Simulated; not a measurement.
The numbers below are computed, except where a source is named.
Species: Cm4+. Configuration: [Rn] 5f6 (the NIST ground configuration). Code: a radial shooting solver on a logarithmic mesh with Libxc functionals. Model: scalar-relativistic Kohn-Sham, BLYP, spin-polarised, spherical densities, finite nucleus; open shells are filled with parallel spins first (spin-orbit coupling, left out, can overturn this in heavy ions); Fermi nuclear charge, rms radius 5.8153 fm.

Radial electron density D(r) = 4 pi r^2 rho(r):

```
   r/bohr * D(r) (the largest magnitude, 191, reaches the edge; | marks zero)
0.0006971 |    *
0.0008115 |     *
0.0009372 |      *
 0.001082 |        *
  0.00125 |         *
 0.001455 |            *
 0.001681 |              *
 0.001941 |                *
 0.002241 |                   *
 0.002609 |                      *
 0.003014 |                         *
  0.00348 |                            *
 0.004019 |                               *
 0.004679 |                                  *
 0.005404 |                                     *
 0.006241 |                                      *
 0.007208 |                                       *
 0.008391 |                                       *
  0.00969 |                                       *
  0.01119 |                                     *
  0.01292 |                                    *
  0.01493 |                                   *
  0.01738 |                                   *
  0.02007 |                                    *
  0.02318 |                                        *
  0.02677 |                                             *
  0.03116 |                                                  *
  0.03599 |                                                     *
  0.04156 |                                                      *
    0.048 |                                                    *
  0.05588 |                                               *
  0.06453 |                                           *
  0.07452 |                                           *
  0.08607 |                                              *
   0.1002 |                                                   *
   0.1157 |                                                    *
   0.1336 |                                                *
   0.1543 |                                        *
   0.1797 |                                  *
   0.2075 |                                 *
   0.2396 |                                    *
   0.2768 |                                      *
   0.3196 |                                   *
   0.3721 |                          *
   0.4297 |                  *
   0.4963 |             *
   0.5731 |            *
   0.6672 |           *
   0.7706 |          *
   0.8899 |       *
    1.028 |     *
    1.196 |    *
    1.382 |   *
    1.596 |  *
    1.843 | *
    2.146 |*
    2.478 *
    2.862 *
    3.305 *
    3.847 *
    4.443 *
    5.131 *
```

D(r) has 4 maxima, at r = 0.00787, 0.0396, 0.112, 0.272 bohr, and minima at 0.0162, 0.0705, 0.196 bohr, inside which lie 1.83, 10.82, 30.23 electrons.

Timing: the calculation behind this took 0.44 s (wall time) on one thread (processor not recorded).
